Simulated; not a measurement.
# CH8Si3: structure from calculated spectroscopic constants

These gas-phase data were calculated for one isomer of CH8Si3 at PBE0-D3(BJ)/def2-SVP (harmonic, unscaled wavenumbers; equilibrium rotational constants with average atomic masses):

```
rotational constants            : 4.779, 2.313, 1.738 GHz
all wavenumbers above 1500 cm⁻¹ : 3142, 2271, 2265, 2248, 2244, 2218, 2218, 2217
```

Candidates:

(1) `C1[SiH2][SiH2][SiH2]1`, a singlet
(2) `[SiH3]C1[SiH2][SiH2]1`, a singlet
(3) `[SiH2]=C([SiH3])[SiH3]`, a singlet

Question: Assign the data to one candidate and say why.

Answer: Candidate (2). The band at 3142 cm⁻¹ lies where the C–H stretch is expected; (3) has no mode between 2750 and 3290 cm⁻¹. 7 modes lie between 2000 and 2380 cm⁻¹, one for each Si–H bond, while (1) has 6.

The same quantities for all candidates:

```
     rotational constants (GHz)                     wavenumbers above 1500 cm⁻¹  E above the lowest, PBE0-D3(BJ)/def2-SVP (kcal/mol)
(1)         3.814, 3.343, 1.987  3160, 3076, 2238, 2224, 2221, 2216, 2209, 2208                                                  0.0
(2)         4.779, 2.313, 1.738  3142, 2271, 2265, 2248, 2244, 2218, 2218, 2217                                                 20.9
(3)          3.116, 2.778, 1.52  2273, 2253, 2220, 2216, 2215, 2213, 2212, 2209                                                 30.5
```

Each candidate is one conformer. Programs: an electronic-structure code.

Timing: 6 timed runs behind this (inputs of 12 atoms) took 13 s to 2.1 min of wall time each (median 83 s), on 2 threads of Arm Neoverse V2. Launch command: `dft run input.yaml --threads 2 --pin off --max-ram 4350MiB --events-out events.jsonl --progress --plain --runs-dir runs`. The hosts were shared, and the program was a development build.
